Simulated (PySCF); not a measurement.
The aim was a calculation of C5H15GeN, singlet, at a GFN2-xTB geometry with CASSCF(8,6)/STO-3G run with PySCF.

Here is a job for PySCF.
```python
from pyscf import gto, scf, mcscf
import numpy

mol = gto.Mole()
mol.atom = '''
    C     1.71688048   -1.95760259   -0.61261409
    C     1.02606492   -0.77841832   -1.28060782
    Ge    0.07667000    0.40415492    0.02377526
    C    -0.83072877    1.90536357   -0.95221045
    N     1.37958935    0.99783303    1.18082655
    C    -1.21778530   -0.57967417    1.18808660
    C    -2.33917321   -1.25476590    0.41212276
    H     2.27032398   -2.54914096   -1.34113026
    H     0.98750589   -2.60431128   -0.12968421
    H     2.40952833   -1.60416977    0.14745458
    H     1.76222331   -0.17893235   -1.81843619
    H     0.31252111   -1.13744743   -2.02312387
    H    -1.55688214    1.51963581   -1.65900481
    H    -1.34740580    2.55932820   -0.25544405
    H    -0.10573340    2.49824270   -1.50250299
    H     1.05179391    1.54973839    1.96078500
    H     2.14607716    1.49736424    0.75197003
    H    -1.64247145    0.11982092    1.90965202
    H    -0.66200912   -1.32236803    1.76030996
    H    -2.92055156   -0.51860592   -0.13942555
    H    -3.01194324   -1.78598488    1.08443505
    H    -1.93509081   -1.97037387   -0.30111094
'''
mol.basis = 'sto-3g'
mol.verbose = 4
mol.build()

mf = scf.RHF(mol)
mf.kernel()
mc = mcscf.CASSCF(mf, 6, 9)
mc.fix_spin_(ss=0.0)
mc.kernel()
occ = numpy.linalg.eigvalsh(mc.fcisolver.make_rdm1(mc.ci, mc.ncas, mc.nelecas))[::-1]
ss = mc.fcisolver.spin_square(mc.ci, mc.ncas, mc.nelecas)[0]
print('natural occupations', occ.round(4), ' <S^2>', round(ss, 4))
```

What the program printed (banner, timings and long lists left out):

```
******** <class 'pyscf.scf.hf.RHF'> ********
method = RHF
initial guess = minao
damping factor = 0
level_shift factor = 0
DIIS = <class 'pyscf.scf.diis.CDIIS'>
diis_start_cycle = 1
diis_space = 8
diis_damp = 0
SCF conv_tol = 1e-09
SCF conv_tol_grad = None
SCF max_cycles = 50
direct_scf = True
direct_scf_tol = 1e-13
Set gradient conv threshold to 3.16228e-05
Initial guess from minao.
init E= -2299.28366734092
  HOMO = -0.417566898130431  LUMO = 0.035759499255945  gap/eV = 12.33564
cycle= 1 E= -2301.19344426053  delta_E= -1.91  |g|= 0.591  |ddm|= 5.28
  HOMO = -0.162464794390232  LUMO = 0.505498357754552  gap/eV = 18.17620
cycle= 2 E= -2301.33173643009  delta_E= -0.138  |g|= 0.0956  |ddm|= 1.08
  HOMO = -0.292457853403794  LUMO = 0.441258618390819  gap/eV = 19.96544
cycle= 3 E= -2301.33535127902  delta_E= -0.00361  |g|= 0.0259  |ddm|= 0.178
  HOMO = -0.285127916959604  LUMO = 0.433860644005362  gap/eV = 19.56468
cycle= 4 E= -2301.33565464705  delta_E= -0.000303  |g|= 0.00605  |ddm|= 0.0512
  HOMO = -0.286855315603647  LUMO = 0.435957955060596  gap/eV = 19.66875
cycle= 5 E= -2301.33567766347  delta_E= -2.3e-05  |g|= 0.0013  |ddm|= 0.0172
  HOMO = -0.28711843792  LUMO = 0.435865758788679  gap/eV = 19.67340
cycle= 6 E= -2301.33567915332  delta_E= -1.49e-06  |g|= 0.000341  |ddm|= 0.00487
  HOMO = -0.287110755122605  LUMO = 0.435875004847629  gap/eV = 19.67344
cycle= 7 E= -2301.33567925504  delta_E= -1.02e-07  |g|= 6.11e-05  |ddm|= 0.00143
  HOMO = -0.287125656224647  LUMO = 0.43586464523077  gap/eV = 19.67357
cycle= 8 E= -2301.33567925819  delta_E= -3.15e-09  |g|= 1.42e-05  |ddm|= 0.000227
  HOMO = -0.287123868719164  LUMO = 0.435863798871323  gap/eV = 19.67350
cycle= 9 E= -2301.33567925835  delta_E= -1.59e-10  |g|= 4.02e-06  |ddm|= 4.5e-05
  HOMO = -0.287123265877156  LUMO = 0.435864546083753  gap/eV = 19.67350
Extra cycle  E= -2301.33567925834  delta_E= 1e-11  |g|= 1.65e-06  |ddm|= 8.83e-06
converged SCF energy = -2301.33567925834
Traceback (most recent call last):
  File "input.py", line 37, in <module>
  File "site-packages/pyscf/mcscf/mc1step.py", line 870, in kernel
  File "site-packages/pyscf/mcscf/casci.py", line 875, in check_sanity
  File "site-packages/pyscf/mcscf/casci.py", line 825, in ncore
AssertionError
```

Question: Find the mistake and give the fix.

Answer: The active electrons leave an odd number for the core. The run stops with an error: `AssertionError`. Mend: 8 active electrons.
```diff
 mf.kernel()
-mc = mcscf.CASSCF(mf, 6, 9)
+mc = mcscf.CASSCF(mf, 6, 8)
 mc.fix_spin_(ss=0.0)
```
The mended run converges to -2301.36319 Eh.
